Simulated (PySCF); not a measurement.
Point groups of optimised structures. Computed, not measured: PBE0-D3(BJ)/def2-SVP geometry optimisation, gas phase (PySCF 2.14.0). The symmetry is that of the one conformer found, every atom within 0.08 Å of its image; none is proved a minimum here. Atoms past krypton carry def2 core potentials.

Problem. `[O:1]=[C:2]([OH:3])[c:4]1[cH:5][cH:6][c:7]([SH:8])[cH:9][cH:10]1` with O1–C2–O3–H 0°, O1–C2–C4–C5 180°, C6–C7–S8–H 0° (4-mercaptobenzoic acid): symmetry, top, dipole?

Solution. Cs; near-prolate asymmetric top; symmetry number 1; 2 operations, which sort the 16 atoms into 16 sets; dipole 2.51 D, in the ab plane, which is the mirror; A, B, C = 3844, 560.2, 489.0 MHz; heavy atoms equivalent by symmetry: none.

Problem. Point group, rotor type and polarity of `[CH:1]#[C:2][C:3](=[CH2:4])[O:5][CH2:6][CH3:7]` with C2–C3–O5–C6 180°, C3–O5–C6–C7 180°?

Solution. Cs; asymmetric top; symmetry number 1; 2 operations, which sort the 15 atoms into 13 sets; dipole 1.19 D, in the ab plane, which is the mirror; A, B, C = 5875, 1495, 1210 MHz; heavy atoms equivalent by symmetry: none.

Problem. Point group, rotor type and polarity of `[H][Al]([H])[I]`?

Solution. C2v; near-prolate asymmetric top; symmetry number 2; 4 operations, which sort the 4 atoms into 3 sets; dipole 1.14 D, along a, the twofold axis; A, B, C = 127717, 3340, 3255 MHz.

Problem. What symmetry has `[O:1]=[CH:2][O:3]/[CH:4]=[CH:5]\[F:6]` with O1–C2–O3–C4 0°, C2–O3–C4–C5 -179°?

Solution. Cs; near-prolate asymmetric top; symmetry number 1; 2 operations, which sort the 9 atoms into 9 sets; dipole 0.71 D, in the ab plane, which is the mirror; A, B, C = 15405, 1823, 1630 MHz.

Problem. Point group, rotor type and polarity of `[CH3:1][NH:2][NH:3][CH3:4]` with C1–N2–N3–C4 157°, H–C1–N2–N3 59° (nearest H), H–C4–N3–N2 59° (nearest H)?

Solution. C2; near-prolate asymmetric top; symmetry number 2; 2 operations, which sort the 12 atoms into 6 sets; this conformer is chiral (no improper operation); dipole 1.67 D, along c, the twofold axis; A, B, C = 27912, 4197, 4010 MHz.

Problem. `[CH3:1][C@@H:2]1[O:3][CH2:4][CH2:5][C:6](=[O:7])[C@H:8]1[F:9]` with C1–C2–O3–C4 174°, C2–O3–C4–C5 63°, O3–C4–C5–C6 -54°, C4–C5–C6–O7 -128°: symmetry, top, dipole?

Solution. C1; asymmetric top; symmetry number 1; this conformer is chiral (no improper operation); dipole 2.98 D; A, B, C = 2101, 1781, 1034 MHz.

Cost: 6 timed runs behind this (PBE0-D3(BJ)/def2-SVP geometry optimisation; inputs of 4 to 18 atoms) took 20 s to 7.3 min of wall time each (median 36 s), on one thread of various AMD EPYC and Arm Neoverse processors (where recorded). Some hosts were shared with other jobs.
